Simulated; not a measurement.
Nudged elastic band run: CH₈AlAs

input.yaml

```yaml
crystal:
  periodic: [false, false, false]
  atoms:
    - { symbol: Al, position_ang: [-0.683671, -0.687287, -0.322977] }
    - { symbol: C, position_ang: [0.976716, -1.471972, 0.411292] }
    - { symbol: H, position_ang: [-0.931812, -0.661715, -1.911313] }
    - { symbol: H, position_ang: [-1.917597, -0.381988, 0.658211] }
    - { symbol: H, position_ang: [0.562429, 1.122598, -0.346766] }
    - { symbol: As, position_ang: [-0.00899, 2.573152, -0.3203] }
    - { symbol: H, position_ang: [1.859023, -1.346878, -0.249177] }
    - { symbol: H, position_ang: [1.232294, -1.078498, 1.41684] }
    - { symbol: H, position_ang: [0.818611, -2.567792, 0.531098] }
    - { symbol: H, position_ang: [-0.573413, 2.372989, 1.09738] }
    - { symbol: H, position_ang: [-1.333588, 2.127492, -0.96439] }
basis:
  gaussian: { orbitals: def2-SVP }
hamiltonian:
  xc: pbe
  dispersion: d4
neb:
  order_check: false
  images: 5
  f_tol: 0.2
  max_iterations: 60
  final_atoms:
    - { symbol: Al, position_ang: [-1.07552294, 0.04756882, -0.28078273] }
    - { symbol: C, position_ang: [1.36173468, -1.31056305, 0.36058971] }
    - { symbol: H, position_ang: [-1.0019827, -0.69031583, -1.70002938] }
    - { symbol: H, position_ang: [-1.79043932, -0.65126487, 0.97220157] }
    - { symbol: H, position_ang: [1.20969994, -0.21349894, 0.24506623] }
    - { symbol: As, position_ang: [-0.33671059, 2.39137213, -0.09773235] }
    - { symbol: H, position_ang: [1.9864243, -1.66132765, -0.47973561] }
    - { symbol: H, position_ang: [1.87195821, -1.46979015, 1.32787399] }
    - { symbol: H, position_ang: [0.41171417, -1.88144497, 0.36901336] }
    - { symbol: H, position_ang: [-1.60086145, 2.7290381, 0.71810126] }
    - { symbol: H, position_ang: [-1.0360123, 2.71032741, -1.43466806] }
  initial_path:
    images:
      - { positions_ang: [[-0.683671, -0.687287, -0.322977], [0.976716, -1.471972, 0.411292], [-0.931812, -0.661715, -1.911313], [-1.917597, -0.381988, 0.658211], [0.562429, 1.122598, -0.346766], [-0.00899, 2.573152, -0.3203], [1.859023, -1.346878, -0.249177], [1.232294, -1.078498, 1.41684], [0.818611, -2.567792, 0.531098], [-0.573413, 2.372989, 1.09738], [-1.333588, 2.127492, -0.96439]] }
      - { positions_ang: [[-0.74700452, -0.58596148, -0.4234451], [1.01500097, -1.29248468, 0.41430578], [-0.87770539, -0.83833437, -1.92105814], [-1.99885686, -0.48777231, 0.50250534], [0.57452716, 0.8519067, -0.22380777], [0.02823564, 2.45379178, -0.29528271], [1.75422043, -1.38624294, -0.305086], [1.43925066, -0.95965377, 1.33309214], [0.65760309, -2.24068044, 0.64720837], [-0.50965211, 2.22418323, 1.12036584], [-1.33561707, 2.26134928, -0.84889977]] }
      - { positions_ang: [[-0.81033804, -0.48463595, -0.52391319], [1.05328593, -1.11299736, 0.41731956], [-0.82359879, -1.01495373, -1.93080328], [-2.08011671, -0.59355662, 0.34679969], [0.58662533, 0.58121539, -0.10084954], [0.06546127, 2.33443156, -0.27026542], [1.64941786, -1.42560787, -0.36099499], [1.64620733, -0.84080955, 1.24934429], [0.49659518, -1.91356888, 0.76331874], [-0.44589121, 2.07537745, 1.14335168], [-1.33764614, 2.39520656, -0.73340954]] }
      - { positions_ang: [[-0.87367156, -0.38331043, -0.62438129], [1.0915709, -0.93351005, 0.42033333], [-0.76949218, -1.1915731, -1.94054842], [-2.16137657, -0.69934093, 0.19109403], [0.59872349, 0.31052409, 0.0221087], [0.10268691, 2.21507134, -0.24524813], [1.54461529, -1.46497281, -0.41690399], [1.85316399, -0.72196532, 1.16559643], [0.33558726, -1.58645732, 0.87942911], [-0.38213032, 1.92657168, 1.16633753], [-1.33967521, 2.52906384, -0.6179193]] }
      - { positions_ang: [[-0.94095535, -0.23968402, -0.50984844], [1.18162549, -1.05919438, 0.40041879], [-0.84698902, -1.02448734, -1.86037541], [-2.03773082, -0.68331557, 0.45146321], [0.80238231, 0.13584974, 0.09642787], [-0.04377892, 2.27383827, -0.1960762], [1.69188496, -1.53042442, -0.43784786], [1.85942873, -0.97124027, 1.21968895], [0.3609629, -1.68478653, 0.70929053], [-0.78837403, 2.19406049, 1.01692544], [-1.23845424, 2.58948503, -0.89016889]] }
      - { positions_ang: [[-1.00823914, -0.0960576, -0.39531558], [1.27168009, -1.18487872, 0.38050425], [-0.92448586, -0.85740159, -1.7802024], [-1.91408507, -0.66729022, 0.71183239], [1.00604112, -0.0388246, 0.17074705], [-0.19024476, 2.3326052, -0.14690427], [1.83915463, -1.59587604, -0.45879173], [1.86569347, -1.22051521, 1.27378147], [0.38633853, -1.78311575, 0.53915194], [-1.19461774, 2.4615493, 0.86751335], [-1.13723327, 2.64990622, -1.16241847]] }
      - { positions_ang: [[-1.07552294, 0.04756882, -0.28078273], [1.36173468, -1.31056305, 0.36058971], [-1.0019827, -0.69031583, -1.70002938], [-1.79043932, -0.65126487, 0.97220157], [1.20969994, -0.21349894, 0.24506623], [-0.33671059, 2.39137213, -0.09773235], [1.9864243, -1.66132765, -0.47973561], [1.87195821, -1.46979015, 1.32787399], [0.41171417, -1.88144497, 0.36901336], [-1.60086145, 2.7290381, 0.71810126], [-1.0360123, 2.71032741, -1.43466806]] }
```

Run as:

```bash
$ dft run input.yaml --threads 2 --pin off --max-ram 3072MiB --backend cpu --events-out ev --progress --plain --runs-dir out
```

Output, in part (warnings, iteration lines, the closing report on the highest movable image, with atoms numbered from 0):

```
NEB end point (image 0): max|allowed force component| = 1.748e-2 eV/Å (the criterion of neb.relax_end_points is 4.000e-2)
NEB end point (image 6): max|allowed force component| = 2.904e-2 eV/Å (the criterion of neb.relax_end_points is 4.000e-2)
NEB iter   1: max|band force component| = 2.946e0 eV/Å  barrier→ = 1.4123 eV  barrier← = 2.0298 eV  Δτ_max = 0.2000 Å  (183 SCF iters)
NEB iter   2: max|band force component| = 1.640e0 eV/Å  barrier→ = 0.7709 eV  barrier← = 1.3884 eV  Δτ_max = 0.2000 Å  (136 SCF iters)
NEB iter   3: max|band force component| = 1.848e0 eV/Å  barrier→ = 0.6730 eV  barrier← = 1.2905 eV  Δτ_max = 0.0998 Å  (136 SCF iters)
NEB iter   4: max|band force component| = 6.767e-1 eV/Å  barrier→ = 0.5375 eV  barrier← = 1.1550 eV  CI = image 2  Δτ_max = 0.2000 Å  (133 SCF iters)
NEB iter   5: max|band force component| = 3.585e-1 eV/Å  barrier→ = 0.7769 eV  barrier← = 1.3944 eV  CI = image 2  Δτ_max = 0.1573 Å  (137 SCF iters)
NEB iter   6: max|band force component| = 9.162e-1 eV/Å  barrier→ = 0.7369 eV  barrier← = 1.3544 eV  CI = image 2  Δτ_max = 0.0785 Å  (131 SCF iters)
NEB iter   7: max|band force component| = 1.613e-1 eV/Å  barrier→ = 0.7477 eV  barrier← = 1.3652 eV  CI = image 2  Δτ_max = 0.0000 Å  (268 SCF iters)
Total energy: -68578.95736244 eV, -2520.2301985828 hartree
Atom 0 at    -0.829704    -0.406658    -0.493270 Å, force    -0.073935    -0.017356    -0.071762 eV/Å
Atom 1 at     0.984902    -1.108232     0.377775 Å, force     0.050500    -0.000552    -0.049987 eV/Å
Atom 2 at    -0.783657    -0.706035    -2.064131 Å, force    -0.013162     0.024267     0.082804 eV/Å
Atom 3 at    -2.072602    -0.560616     0.496713 Å, force     0.058763    -0.002136    -0.014834 eV/Å
Atom 4 at     0.599087     0.359288     0.073076 Å, force     0.016285     0.003708    -0.012980 eV/Å
Atom 5 at     0.107542     2.165652    -0.281042 Å, force    -0.035325    -0.045695     0.039934 eV/Å
Atom 6 at     1.683774    -1.421434    -0.425990 Å, force    -0.060394     0.052640     0.066854 eV/Å
Atom 7 at     1.568545    -0.631702     1.193248 Å, force    -0.001744    -0.068540     0.003177 eV/Å
Atom 8 at     0.521071    -2.014874     0.832734 Å, force     0.011156     0.054729    -0.018070 eV/Å
Atom 9 at    -0.452217     2.192919     1.157272 Å, force    -0.016604     0.043044    -0.038052 eV/Å
Atom 10 at    -1.326737     2.131793    -0.866488 Å, force     0.064461    -0.044109     0.012916 eV/Å
Dipole moment:     0.203762    -0.139407     0.181857 e Å
```

It converged. The threshold of 0.2 eV/Å is loose, so the images may lie well off the minimum-energy path. The order of the point at the top wasn't checked. The orbitals stay closed-shell, which can raise the energy where a bond breaks towards radicals; this wasn't checked here.

Final band (atoms are numbered from 1 in the order of the input):

| image | path coordinate (Å) | energy (eV) | Al1–C2 (Å) | H5–As6 (Å) | Al1–As6 (Å) |
| --- | --- | --- | --- | --- | --- |
| 0 | 0.00 | 0.00 | 1.98 | 1.56 | 3.33 |
| 1 | 0.87 | 0.08 | 1.99 | 1.57 | 3.17 |
| 2 | 1.73 | 0.75 | 2.13 | 1.91 | 2.75 |
| 3 | 2.55 | -0.32 | 2.53 | 2.45 | 2.49 |
| 4 | 3.37 | -0.58 | 2.79 | 2.86 | 2.47 |
| 5 | 4.19 | -0.61 | 2.84 | 3.02 | 2.47 |
| 6 | 5.00 | -0.62 | 2.86 | 3.05 | 2.46 |

Run time: 47 s on 2 threads of Intel(R) Xeon(R) Platinum 8488C (Sapphire Rapids) (shared host), peak memory 0.17 GiB.
